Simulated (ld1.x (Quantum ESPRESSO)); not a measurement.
Transferability test, TM semilocal potential for Pt (Z = 78)

```
Element                 : Pt
Generator               : ld1.x (Quantum ESPRESSO) 7.5
Type                    : norm-conserving Troullier–Martins (semilocal form)
Functional              : PBE
Relativity              : scalar-relativistic
Frozen core             : [Kr] 4d10 4f14 5s2
Valence charge          : 16
Reference configuration : 5p6 5d9 6s0.5 6p0.5
Partial waves           : 6s (bound): rc 2.35 bohr; 5d (bound): rc 1.80 bohr; 5p (bound): rc 1.85 bohr
Local potential         : the p channel
Core correction         : Bessel-smoothed model core, default radius (core density twice the valence density)
```

Occupied shells without a wave of their own: 6p. They enter only through the test configuration that unscreens the potential, and ld1.x also counts them in the model core charge.

Energies are relative to the spin-unpolarised reference configuration 5p6 5d9 6s0.5 6p0.5; without spin polarisation the order of configurations can differ from experiment.

ld1.x takes every shell without a wave as core, so the model core holds the 6p electrons as well and exchange and correlation see them twice. This cancels in the reference configuration, but the file is broken for other ones, and its errors say nothing about a proper core correction.

```csv
valence configuration,charge,ΔE all-electron (eV),error AE − PS (meV)
5p6 5d9 6s1 6p0,0,-2.460,-85
5p6 5d9 6s0 6p0,+1,6.734,-237
5p6 5d8 6s0 6p0,+2,26.699,-445
5p6 5d10 6s0 6p0,0,-2.478,-66
5p6 5d8 6s2 6p0,0,-1.456,-151
5p6 5d9.5 6s0.5 6p0,0,-2.583,-71
5p6 5d9 6s0 6p1,0,2.588,+106
```

Levels in the configuration 5p6 5d10 6s0 6p0:

```json
{"level": "5p", "all-electron (eV)": "-53.733", "pseudo (eV)": "-53.867"}
{"level": "5d", "all-electron (eV)": "-4.461", "pseudo (eV)": "-4.606"}
```

Cost: the calculation behind this took 1.8 s on one thread (processor not recorded).
